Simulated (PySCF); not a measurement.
CH₃N₂S, SMILES C([NH])(N)=S (connectivity only; charge and spin as stated), charge -1, multiplicity 1. Atoms are numbered in the order given.

```xyz
7

N      0.9177    -1.0218     0.9155
C      0.0243    -0.3206     0.2819
N     -1.3176    -0.6820     0.5060
S      0.2598     1.0346    -0.8057
H      1.8328    -0.6314     0.6953
H     -1.4080    -1.6460     0.8140
H     -1.9277    -0.4255    -0.2598
```
Charge -1, spin multiplicity 1.

The structure is a stationary point at r2SCAN-D4/def2-SVPD. The spin state was assumed, not searched. The isomer is the one that the SMILES or the coordinates give; other isomers of the formula were not compared. One conformer was computed; it need not be the lowest.

Method: HF/def2-TZVPD in PySCF.

Mulliken values depend strongly on the basis, most of all with diffuse functions as here. Atomic charges (e):

| atom | Mulliken | meta-Löwdin | IAO |
|---|---|---|---|
| N1 | -0.77 | -0.64 | -0.72 |
| C2 | 0.42 | 0.25 | 0.27 |
| N3 | -0.44 | -0.50 | -0.59 |
| S4 | -0.81 | -0.71 | -0.69 |
| H5 | 0.18 | 0.18 | 0.23 |
| H6 | 0.23 | 0.20 | 0.24 |
| H7 | 0.19 | 0.22 | 0.26 |
